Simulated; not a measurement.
At4+, 81 electrons, occupied as [Hg] 6p1 (the NIST ground configuration). All-electron calculation, scalar-relativistic Kohn-Sham, r2SCAN, spin-polarised, spherical densities, finite nucleus; open shells are filled with parallel spins first (spin-orbit coupling, left out, can overturn this in heavy ions); meta-GGA in the generalised Kohn-Sham scheme; Fermi nuclear charge, rms radius 5.5391 fm. Program: a radial shooting solver on a logarithmic mesh with Libxc functionals.

X-ray form factor f0, the Fourier transform of the density (f0(0) = 81):

sin(theta)/lambda (1/angstrom)  f0 (electrons)
0.05                                    80.274
0.1                                     78.230
0.15                                    75.205
0.2                                     71.608
0.25                                    67.795
0.3                                     64.012
0.4                                     57.009
0.5                                     50.985
0.6                                     45.901
0.8                                     37.935
1                                       31.836
1.25                                    25.774
1.5                                     21.190
2                                       15.834

Timing: the run behind this took 0.28 s (wall time) on one thread (processor not recorded).
